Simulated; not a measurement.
The numbers below are computed, except where a source is named.
All-electron atom: Db3+ in [Rn] 5f14 6d2. Code: a radial shooting solver on a logarithmic mesh with Libxc functionals. Model: non-relativistic Kohn-Sham, AM05, spin-unpolarised, spherical densities, point nucleus; relativity is left out, which matters for an element this heavy.

Normalised radial functions P(r) = r R(r), r in bohr:

```
   r/bohr * 5p, o 6s, + 6p (the largest magnitude, 1.53, reaches the edge; | marks zero, & curves that meet)
  0.00252                             &o
 0.003944                             +*o
 0.006223                             |+&
 0.009818                             |+o*
  0.01537                             |o+  *
  0.02425                           o |  +    *
  0.03825                         o   |  +   *
  0.05987                            &|
  0.09447                  *      +   |   o
    0.149                           *+| o
   0.2333                      o      |     +         *
   0.3681                           & |  o
   0.5807  *                  +       |       o
   0.9089               * o           |        +
    1.434            o              * |                +
    2.263                       o     *       +
    3.541                            o*+
    5.587                             &
```

5p: eigenvalue -333.82 eV, 3 radial nodes at r = 0.0570, 0.156, 0.357 bohr, <r> = 0.632 bohr, 90 % of the charge inside 0.895 bohr. 6s: eigenvalue -77.974 eV, 5 radial nodes at r = 0.0182, 0.0668, 0.162, 0.343, 0.718 bohr, <r> = 1.36 bohr, 90 % of the charge inside 1.92 bohr. 6p: eigenvalue -58.065 eV, 4 radial nodes at r = 0.0568, 0.154, 0.343, 0.746 bohr, <r> = 1.50 bohr, 90 % of the charge inside 2.15 bohr.

Run time: the run behind this took 0.12 s (wall time) on one thread (processor not recorded).
